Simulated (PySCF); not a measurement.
**Trend along the alkaline earths: MH molecules**

CCSD(T) with triple-zeta basis sets in PySCF, for the lowest determinant that a PBE0 search found; no spin–orbit coupling. De refers to high-spin ground-configuration atoms.

```csv
M,basis,"reference, frozen orbitals",state (unpaired electrons),Re (Å),ωe (cm⁻¹),De (eV)
Be,def2-TZVPP,"UHF, 0",doublet (σ ↑),1.350,2028,2.07
Mg,x2c-TZVPPall,"UHF, 1",doublet (σ ↑),1.731,1480,1.32
Ca,def2-TZVPP,"UHF, 5",doublet (σ ↑),2.025,1300,1.64
Sr,def2-TZVPP,"UHF, 0",doublet (σ ↑),2.147,1187,1.60
Ba,x2c-TZVPPall,"UHF, 18",doublet (σ ↑),2.217,1118,1.98
Ra,cc-pVTZ-X2C/cc-pVTZ-DK,"UHF, 34",doublet (σ ↑),2.330,1109,1.62
```

The shortest bond is that of BeH (1.350 Å), the longest that of RaH (2.330 Å).

The rows differ in basis set, which adds steps of its own.

Down a group the atoms grow and get heavier, so bonds lengthen and wavenumbers fall; this series shows no clear exception.

Correlated steps freeze the inner cores (0 to 34 orbitals); shallow outer-core shells are correlated. Spin–orbit coupling is left out. States were picked by a PBE0 search and need not be the measured ground states.
